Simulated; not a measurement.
Values are calculated unless marked as measured or tabulated.
Task: The table gives one normalised radial function P(r) = r R(r) (large component) of Np92+ in 1s1 (r in bohr). Level of theory: Dirac Kohn-Sham, exchange-only PBE, spin-unpolarised, spherical densities, finite nucleus; Fermi nuclear charge, rms radius 5.7436 fm (a radial shooting solver on a logarithmic mesh with Libxc functionals).

r	P
0.001037	3.0011
0.001124	3.1585
0.001208	3.3053
0.001298	3.4567
0.001395	3.6128
0.001499	3.7733
0.001611	3.9380
0.001745	4.1256
0.001875	4.2981
0.002015	4.4738
0.002165	4.6521
0.002327	4.8324
0.002501	5.0141
0.002688	5.1962
0.002911	5.3980
0.003129	5.5781
0.003362	5.7554
0.003613	5.9288
0.003883	6.0967
0.004173	6.2576
0.004521	6.4262
0.004858	6.5667
0.005221	6.6945
0.00561	6.8077
0.006029	6.9041
0.006479	6.9816
0.007019	7.0428
0.007543	7.0731
0.008106	7.0778
0.008711	7.0549
0.009362	7.0027
0.01006	6.9196
0.0109	6.7896
0.01171	6.6380
0.01259	6.4534
0.01353	6.2360
0.01454	5.9868
0.01562	5.7076
0.01679	5.4007
0.01819	5.0310
0.01954	4.6767
0.021	4.3068
0.02257	3.9262
0.02426	3.5407
0.02607	3.1560
0.02824	2.7368
0.03035	2.3731
0.03261	2.0280
0.03505	1.7061
0.03766	1.4113
0.04047	1.1465
0.04384	0.8895
0.04712	0.6923
0.05063	0.5268
0.05441	0.3912

Which n and l does it have? It may be an empty orbital.

Result: n = 1, l = 0: the number of nodes gives n - l - 1 = 0, the rise at small r points to l (this Dirac orbital starts outside the nucleus as r^gamma with gamma = sqrt((l + 1)^2 - (Z/c)^2) = 0.73; the j = 1/2 orbital of l + 1 starts with the same power, but with a smaller coefficient, and then steepens), and the extent must fit the shell. The curve is that of 1s1/2. 1s1/2: eigenvalue -134548 eV, 0 radial nodes, <r> = 0.0133 bohr, 90 % of the charge inside 0.0247 bohr.

The calculation behind this took 0.01 s (wall time) on one thread (processor not recorded).
